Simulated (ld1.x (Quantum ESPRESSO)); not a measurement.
## mercury: TM pseudisation with PBE, scalar-relativistic reference atom.

The input file (ld1.x (Quantum ESPRESSO) 7.5):

```
&input
   title='Hg', zed=80., rel=1, dft='PBE', iswitch=3,
   config='[Xe] 4f14 5d10 6s2 6p0',
   nld=4, rlderiv=2.60, eminld=-9.0, emaxld=5.0, deld=0.04
 /
 &inputp
   pseudotype=2, tm=.true., lloc=-1, rcloc=2.15,
   nlcc=.false.,
   file_pseudopw='Hg.UPF', file_wfcaegen='ae.wfc', file_wfcncgen='nc.wfc', file_beta='beta', file_chi='chi'
 /
4
6S  1  0   2.00   0.00  1.90  1.90  0.0
6P  2  1   0.00   0.00  2.40  2.40  0.0
5D  3  2  10.00   0.00  2.35  2.35  0.0
4F  4  3  14.00   0.00  0.65  0.65  0.0
 &test
   configts(1)='4f14 5d10 6s2 6p0'
 /
```

Command:

```bash
ld1.x < Hg.in > Hg.out
```

Resulting log (shortened: banner, matrices, multipoles, cross overlaps and the repeated all-electron block are left out):

```
Program LD1 v.7.5
     --------------------------- All-electron run ----------------------------

     Hg
     scalar relativistic calculation

     atomic number is 80.00
     dft =PBE   lsd =0 sic =0 latt =0  beta=0.20 tr2=1.0E-14
     Exchange-correlation= PBE
                           (   1   4   3   4   0   0   0)
     mesh =1279 r(mesh) =  98.78773 a.u. xmin = -7.00 dx = 0.01250
     1 Ry =  13.60569312 eV, c = 137.03599908

     n l     nl                  e(Ry)          e(Ha)          e(eV)
     1 0     1S 1( 2.00)     -6114.2189     -3057.1094    -83188.1858
     2 0     2S 1( 2.00)     -1083.6157      -541.8078    -14743.3425
     2 1     2P 1( 6.00)      -934.2430      -467.1215    -12711.0234
     3 0     3S 1( 2.00)      -257.1447      -128.5723     -3498.6314
     3 1     3P 1( 6.00)      -213.9981      -106.9990     -2911.5919
     4 0     4S 1( 2.00)       -56.5392       -28.2696      -769.2548
     4 1     4P 1( 6.00)       -42.3970       -21.1985      -576.8407
     3 2     3D 1(10.00)      -168.6586       -84.3293     -2294.7168
     5 0     5S 1( 2.00)        -8.6862        -4.3431      -118.1816
     5 1     5P 1( 6.00)        -4.8888        -2.4444       -66.5152
     4 2     4D 1(10.00)       -25.6322       -12.8161      -348.7442
     4 3     4F 1(14.00)        -7.0476        -3.5238       -95.8877
     5 2     5D 1(10.00)        -0.7247        -0.3624        -9.8601
     6 0     6S 1( 2.00)        -0.5010        -0.2505        -6.8165
     6 1     6P 1( 0.00)        -0.0769        -0.0384        -1.0459

     final scf error:  8.0E-15 reached in  36 iterations

     Etot =  -39245.432733 Ry,  -19622.716367 Ha, -533961.314250 eV

     Ekin =   44069.436886 Ry,   22034.718443 Ha,  599595.234369 eV
     Encl =  -97785.010459 Ry,  -48892.505229 Ha,-1330432.844334 eV
     Eh   =   15210.777881 Ry,    7605.388940 Ha,  206953.176010 eV
     Exc  =    -740.637041 Ry,    -370.318520 Ha,  -10076.880295 eV

     normalization and overlap integrals

     s(1S/1S) =  1.000000  <r> =   0.0166  <r2> =    0.0004  r(max) =   0.0102
     s(2S/2S) =  1.000000  <r> =   0.0699  <r2> =    0.0058  r(max) =   0.0589
     s(2P/2P) =  1.000000  <r> =   0.0633  <r2> =    0.0049  r(max) =   0.0488
     s(3S/3S) =  1.000000  <r> =   0.1806  <r2> =    0.0373  r(max) =   0.1662
     s(3P/3P) =  1.000000  <r> =   0.1821  <r2> =    0.0385  r(max) =   0.1662
     s(4S/4S) =  1.000000  <r> =   0.3992  <r2> =    0.1798  r(max) =   0.3746
     s(4P/4P) =  1.000000  <r> =   0.4254  <r2> =    0.2057  r(max) =   0.3938
     s(3D/3D) =  1.000000  <r> =   0.1650  <r2> =    0.0319  r(max) =   0.1361
     s(5S/5S) =  1.000000  <r> =   0.9014  <r2> =    0.9114  r(max) =   0.8232
     s(5P/5P) =  1.000000  <r> =   1.0396  <r2> =    1.2223  r(max) =   0.9328
     s(4D/4D) =  1.000000  <r> =   0.4489  <r2> =    0.2327  r(max) =   0.4037
     s(4F/4F) =  1.000000  <r> =   0.4825  <r2> =    0.2810  r(max) =   0.3653
     s(5D/5D) =  1.000000  <r> =   1.4992  <r2> =    2.6878  r(max) =   1.1682
     s(6S/6S) =  1.000000  <r> =   2.6974  <r2> =    8.3850  r(max) =   2.2100
     s(6P/6P) =  1.000000  <r> =   4.5917  <r2> =   25.5296  r(max) =   3.3383

     ------------------------ End of All-electron run ------------------------

     --------------------- Generating NC pseudopotential ---------------------

      Generating local potential from pseudized AE potential:
      Matching radius rcloc =   2.1500

      Local pseudo, rcloc= 2.155 Estimated cut-off energy=     5.46 Ry

      Wfc   6S  rcut= 1.902  Using Troullier-Martins method

      Wfc   6P  rcut= 2.382  Using Troullier-Martins method

      Wfc   5D  rcut= 2.323  Using Troullier-Martins method

      Wfc   4F  rcut= 0.649  Using Troullier-Martins method

     ------------------- End of pseudopotential generation -------------------

     Computing logarithmic derivative in   2.61625

       Warning: n=4, l=3 expected 0 nodes, found 1
       Setting wfc to zero for this iteration
       (This warning will only be printed once per wavefunction)

     Computing logarithmic derivative in   2.61625
     Computing the partial wave expansion
     R is outside the sphere for l=    0 j= 0.00
     R is outside the sphere for l=    1 j= 0.00
     R is outside the sphere for l=    2 j= 0.00
     R is outside the sphere for l=    3 j= 0.00

     ---------------------- Testing the pseudopotential ----------------------

     Hg
     scalar relativistic calculation

     atomic number is 80.00   valence charge is 26.00
     dft =PBE   lsd =0 sic =0 latt =0  beta=0.20 tr2=1.0E-14
     mesh =1279 r(mesh) =  98.78773 xmin = -7.00 dx = 0.01250

     n l     nl             e AE (Ry)        e PS (Ry)    De AE-PS (Ry)
     4 3     4F   1(14.00)       -7.04761       -7.04758       -0.00003
     3 2     5D   1(10.00)       -0.72470       -0.72470        0.00000
     1 0     6S   1( 2.00)       -0.50100       -0.50100        0.00000
     2 1     6P   1( 0.00)       -0.07687       -0.07687       -0.00000

     eps = 2.5E-15  iter = 19

     Etot =  -39245.432733 Ry,  -19622.716367 Ha, -533961.314250 eV
     Etotps =  -766.175581 Ry,    -383.087791 Ha,  -10424.349835 eV

     Ekin =    1345.202934 Ry,     672.601467 Ha,   18302.418308 eV
     Encl =   -1441.896398 Ry,    -720.948199 Ha,  -19617.999911 eV
     Ehrt =     677.889752 Ry,     338.944876 Ha,    9223.159938 eV
     Ecxc =     -61.460466 Ry,     -30.730233 Ha,    -836.212241 eV
     Epseu=   -1285.911403 Ry,    -642.955701 Ha,  -17495.715929 eV

     ---------------------- End of pseudopotential test ----------------------
```

Generation and configuration tests took about 2.6 s on one core of a shared server CPU.

Transferability test of the new file with ld1.x, input:

```
&input
   title='Hg', zed=80., rel=1, dft='PBE', iswitch=2,
   config='[Xe] 4f14 5d10 6s2 6p0'
 /
 &test
   file_pseudo='Hg.UPF', nconf=8,
   configts(1)='4f14 5d10 6s2 6p0',
   configts(2)='4f14 5d10 6s1 6p0',
   configts(3)='4f14 5d10 6s0 6p0',
   configts(4)='4f14 5d9 6s0 6p0',
   configts(5)='4f14 5d10 6s0 6p1',
   configts(6)='4f14 5d10 6s1 6p1',
   configts(7)='4f14 5d9 6s2 6p0',
   configts(8)='4f14 5d10 6s1.5 6p0'
 /
```

```bash
ld1.x < Hg.test.in > Hg.test.out
```

Pseudopotential blocks of its output, shortened (energy terms left out; the distinct warnings before each block abridged to one line each):

```
     BEWARE! Errors in PS-KS equations
     Warning: n=4, l=3 expected 0 nodes, found 1
     ---------------------- Testing the pseudopotential ----------------------

     n l     nl             e AE (Ry)        e PS (Ry)    De AE-PS (Ry)
     4 3     4F   1(14.00)       -7.04761       -7.04758       -0.00003
     3 2     5D   1(10.00)       -0.72470       -0.72470        0.00000
     1 0     6S   1( 2.00)       -0.50100       -0.50100        0.00000
     2 1     6P   1( 0.00)       -0.07687       -0.07687       -0.00000

     eps = 2.8E-15  iter = 14

     Etot =  -39245.432733 Ry,  -19622.716367 Ha, -533961.314251 eV
     Etotps =  -766.175581 Ry,    -383.087791 Ha,  -10424.349836 eV

     ---------------------- End of pseudopotential test ----------------------

          BEWARE! Errors in PS-KS equations
     ---------------------- Testing the pseudopotential ----------------------

     n l     nl             e AE (Ry)        e PS (Ry)    De AE-PS (Ry)
     4 3     4F   1(14.00)       -7.71218       -7.68844       -0.02374  !
     3 2     5D   1(10.00)       -1.38485       -1.38082       -0.00403
     1 0     6S   1( 1.00)       -1.08135       -1.08024       -0.00112
     2 1     6P   1( 0.00)       -0.54743       -0.54729       -0.00014

     eps = 5.2E-15  iter = 28

     Etot =  -39244.647215 Ry,  -19622.323607 Ha, -533950.626722 eV
     Etotps =  -765.390311 Ry,    -382.695156 Ha,  -10413.665691 eV
     dEtot_ae =       0.785519 Ry
     dEtot_ps =       0.785270 Ry,   Delta E=       0.000249 Ry

     ---------------------- End of pseudopotential test ----------------------

          ---------------------- Testing the pseudopotential ----------------------

     n l     nl             e AE (Ry)        e PS (Ry)    De AE-PS (Ry)
     4 3     4F   1(14.00)       -8.45651       -8.42007       -0.03643  !
     3 2     5D   1(10.00)       -2.11540       -2.11173       -0.00367
     1 0     6S   1( 0.00)       -1.71684       -1.71694        0.00010
     2 1     6P   1( 0.00)       -1.09195       -1.09364        0.00169

     eps = 7.4E-15  iter = 11

     Etot =  -39243.252559 Ry,  -19621.626280 Ha, -533931.651472 eV
     Etotps =  -763.996244 Ry,    -381.998122 Ha,  -10394.698438 eV
     dEtot_ae =       2.180174 Ry
     dEtot_ps =       2.179338 Ry,   Delta E=       0.000836 Ry

     ---------------------- End of pseudopotential test ----------------------

          Warning: n=1, l=0 expected 0 nodes, found 1
     ---------------------- Testing the pseudopotential ----------------------

     n l     nl             e AE (Ry)        e PS (Ry)    De AE-PS (Ry)
     4 3     4F   1(14.00)       -9.58020       -9.57417       -0.00603  !
     3 2     5D   1( 9.00)       -3.12207       -3.12343        0.00136
     1 0     6S   1( 0.00)       -2.51028       -2.60218        0.09190  !
     2 1     6P   1( 0.00)       -1.77067       -1.78519        0.01452  !

     eps = 7.4E-15  iter = 11

     Etot =  -39240.641436 Ry,  -19620.320718 Ha, -533896.125329 eV
     Etotps =  -761.385868 Ry,    -380.692934 Ha,  -10359.182469 eV
     dEtot_ae =       4.791297 Ry
     dEtot_ps =       4.789713 Ry,   Delta E=       0.001584 Ry

     ---------------------- End of pseudopotential test ----------------------

          ---------------------- Testing the pseudopotential ----------------------

     n l     nl             e AE (Ry)        e PS (Ry)    De AE-PS (Ry)
     4 3     4F   1(14.00)       -7.84995       -7.82605       -0.02390  !
     3 2     5D   1(10.00)       -1.51465       -1.51071       -0.00394
     1 0     6S   1( 0.00)       -1.17228       -1.17034       -0.00195
     2 1     6P   1( 1.00)       -0.61591       -0.61525       -0.00066

     eps = 5.1E-15  iter = 14

     Etot =  -39244.102581 Ry,  -19622.051290 Ha, -533943.216602 eV
     Etotps =  -764.846733 Ry,    -382.423366 Ha,  -10406.269934 eV
     dEtot_ae =       1.330153 Ry
     dEtot_ps =       1.328848 Ry,   Delta E=       0.001304 Ry

     ---------------------- End of pseudopotential test ----------------------

          BEWARE! Errors in PS-KS equations
     ---------------------- Testing the pseudopotential ----------------------

     n l     nl             e AE (Ry)        e PS (Ry)    De AE-PS (Ry)
     4 3     4F   1(14.00)       -7.21212       -7.20122       -0.01090  !
     3 2     5D   1(10.00)       -0.88438       -0.88284       -0.00154
     1 0     6S   1( 1.00)       -0.61674       -0.61597       -0.00077
     2 1     6P   1( 1.00)       -0.15271       -0.15249       -0.00022

     eps = 8.4E-15  iter = 33

     Etot =  -39244.988876 Ry,  -19622.494438 Ha, -533955.275261 eV
     Etotps =  -765.731862 Ry,    -382.865931 Ha,  -10418.312735 eV
     dEtot_ae =       0.443858 Ry
     dEtot_ps =       0.443719 Ry,   Delta E=       0.000139 Ry

     ---------------------- End of pseudopotential test ----------------------

          ---------------------- Testing the pseudopotential ----------------------

     n l     nl             e AE (Ry)        e PS (Ry)    De AE-PS (Ry)
     4 3     4F   1(14.00)       -7.99020       -7.91342       -0.07678  !
     3 2     5D   1( 9.00)       -1.57662       -1.54616       -0.03046  !
     1 0     6S   1( 2.00)       -1.16965       -1.16183       -0.00781  !
     2 1     6P   1( 0.00)       -0.59671       -0.59088       -0.00583  !

     eps = 6.9E-15  iter = 38

     Etot =  -39244.292394 Ry,  -19622.146197 Ha, -533945.799144 eV
     Etotps =  -765.045334 Ry,    -382.522667 Ha,  -10408.972037 eV
     dEtot_ae =       1.140339 Ry
     dEtot_ps =       1.130247 Ry,   Delta E=       0.010092 Ry

     ---------------------- End of pseudopotential test ----------------------

          BEWARE! Errors in PS-KS equations
     ---------------------- Testing the pseudopotential ----------------------

     n l     nl             e AE (Ry)        e PS (Ry)    De AE-PS (Ry)
     4 3     4F   1(14.00)       -7.36872       -7.35716       -0.01156  !
     3 2     5D   1(10.00)       -1.04467       -1.04266       -0.00200
     1 0     6S   1( 1.50)       -0.78314       -0.78261       -0.00053
     2 1     6P   1( 0.00)       -0.29976       -0.29965       -0.00011

     eps = 6.8E-15  iter = 33

     Etot =  -39245.112551 Ry,  -19622.556276 Ha, -533956.957948 eV
     Etotps =  -765.855409 Ry,    -382.927704 Ha,  -10419.993669 eV
     dEtot_ae =       0.320182 Ry
     dEtot_ps =       0.320172 Ry,   Delta E=       0.000010 Ry

     ---------------------- End of pseudopotential test ----------------------
```
